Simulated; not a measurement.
Reactions of CH5FO2Si, SMILES `OC[SiH](O)F`.

Program: an electronic-structure code. Geometries: PBE0-D4/def2-TZVP. ΔE: electronic, gas phase. CCSD(T)/CBS is the MP2 limit (def2-TZVPP, def2-QZVPP) plus CCSD(T) − MP2 in def2-TZVPP, frozen cores. This one scheme is used for every species, atoms too. Open shells (•) are unrestricted, without spin–orbit coupling. Spin–orbit coupling would lower the free atoms: a little for C, F, O, Si. One conformer a species, not always the lowest.

```csv
reaction,CCSD/CBS(def2) (kJ/mol),MP2/CBS(def2) (kJ/mol),CCSD(T)/CBS(def2) (kJ/mol)
`OC[SiH](O)F` → C• + F• + 5 H• + 2 O• + Si•,3820,3975,3877
`OC[SiH](O)F` → CH₃OH + `O[Si]F`,128,140,129
`OC[SiH](O)F` + `C=O` → `O=C[SiH](O)CO` + H–F,169,166,164
`OC[SiH](O)F` + `BO` → `BO[SiH](O)F` + CH₃OH,-122,-120,-118
`OC[SiH](O)F` + H₂ → `OC[SiH2]F` + H₂O,95,103,98
`OC[SiH](O)F` + H–F → `OC[SiH](F)F` + H₂O,-36,-33,-34
`OC[SiH](O)F` + SiH₄ → `OC[SiH](O)[SiH3]` + H–F,172,171,167
```

Largest T1 diagnostic: 0.015, for `C=O`.

Wall-clock times of runs on species here: MP2/def2-QZVPP single point (6 runs), 11 to 72 s each. They ran on 2 to 4 threads of various Arm Neoverse and Intel Xeon processors. Shared hosts; development build.
